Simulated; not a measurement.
The gradient vanishes at this geometry of BeH2.

```xyz
3

Be    -0.0002     0.0002     0.0002
H      0.5407    -0.7358     0.9754
H     -0.5405     0.7356    -0.9757
```
Charge 0, spin multiplicity 1.

Question: Minimum or saddle, according to r2SCANh/def2-TZVP, unrestricted as run?

Answer: Minimum. Modes (cm⁻¹): 713, 713, 2017, 2235. No other multiplicity that converged ends lower. At this point <S²> = 0.00.
